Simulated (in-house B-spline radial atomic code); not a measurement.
Ionisation energies along the 31-electron series, configuration 1s2 2s2 2p6 3s2 3p6 3d10 4s2 4p1/2(1), as differences of self-consistent energies. Dirac energy differences include first-order Breit, QED and recoil terms. NIST's values go from ground level to ground level; the uncertainty of those that are theory runs from under 0.1 % in few-electron ions to several per cent in heavy many-electron ones. Computed with an all-electron radial atomic-structure program (B-spline basis): Dirac-Hartree-Fock, jj configuration that fills j = l - 1/2 first, finite nuclei.

| ion | configuration after | ionisation energy (eV) | IE/(q+1)² (eV) | -ε less Coulomb ΔSCF (eV) | Breit and QED recoil part (eV) | tabulated value (eV) | tabulated kind | computed minus tabulated (eV) |
| --- | --- | --- | --- | --- | --- | --- | --- | --- |
| U61+ | [Ar] 3d10 4s2 | 4299.1 | 1.1184 | 0.44903 | -7.8044 | 4299 | tabulated theory | 0 |
| Np62+ | [Ar] 3d10 4s2 | 4440.5 | 1.1188 | 0.45519 | -8.2098 | 4441 | tabulated theory | -1 |
| Pu63+ | [Ar] 3d10 4s2 | 4584.8 | 1.1193 | 0.46153 | -8.6326 | 4585 | tabulated theory | 0 |
| Am64+ | [Ar] 3d10 4s2 | 4732.1 | 1.12 | 0.46806 | -9.074 | 4733 | tabulated theory | -1 |
| Cm65+ | [Ar] 3d10 4s2 | 4882.4 | 1.1208 | 0.4748 | -9.5351 | 4880 | tabulated theory | 2 |
| Bk66+ | [Ar] 3d10 4s2 | ? | ? | ? | ? | ? | tabulated theory | ? |
| Cf67+ | [Ar] 3d10 4s2 | ? | ? | ? | ? | ? | tabulated theory | ? |
| Es68+ | [Ar] 3d10 4s2 | 5352.3 | 1.1242 | 0.49636 | -11.042 | 5350 | tabulated theory | 2 |
| Fm69+ | [Ar] 3d10 4s2 | 5515.5 | 1.1256 | 0.50403 | -11.589 | 5510 | tabulated theory | 6 |
| Md70+ | [Ar] 3d10 4s2 | ? | ? | ? | ? | ? | tabulated theory | ? |
| No71+ | [Ar] 3d10 4s2 | 5852.2 | 1.1289 | 0.52021 | -12.757 | 5850 | tabulated theory | 2 |
| Lr72+ | [Ar] 3d10 4s2 | 6025.8 | 1.1308 | 0.52874 | -13.379 | 6030 | tabulated theory | -4 |
| Rf73+ | [Ar] 3d10 4s2 | 6203.1 | 1.1328 | 0.53759 | -14.028 | 6200 | tabulated theory | 3 |
| Db74+ | [Ar] 3d10 4s2 | 6384.1 | 1.135 | 0.54678 | -14.706 | 6380 | tabulated theory | 4 |
| Sg75+ | [Ar] 3d10 4s2 | 6569.0 | 1.1373 | 0.55634 | -15.414 | 6570 | tabulated theory | -1 |
| Bh76+ | [Ar] 3d10 4s2 | 6757.8 | 1.1398 | 0.56627 | -16.153 | 6760 | tabulated theory | -2 |

Task: Fill in the row of Bk66+.

Result: ionisation energy (eV): 5035.8; IE/(q+1)² (eV): 1.1218; -ε less Coulomb ΔSCF (eV): 0.48175; Breit and QED recoil part (eV): -10.016; tabulated value (eV): 5040; computed minus tabulated (eV): -4.

Task: Fill in the row of Cf67+.

Result: ionisation energy (eV): 5192.5; IE/(q+1)² (eV): 1.1229; -ε less Coulomb ΔSCF (eV): 0.48893; Breit and QED recoil part (eV): -10.518; tabulated value (eV): 5190; computed minus tabulated (eV): 2.

Task: Fill in the row of Md70+.

Result: ionisation energy (eV): 5682.1; IE/(q+1)² (eV): 1.1272; -ε less Coulomb ΔSCF (eV): 0.51198; Breit and QED recoil part (eV): -12.16; tabulated value (eV): 5680; computed minus tabulated (eV): 2.

Run times: 32 timed runs behind this took 0.3 to 1.1 s of wall time each (median 0.47 s), on one thread (processor not recorded).
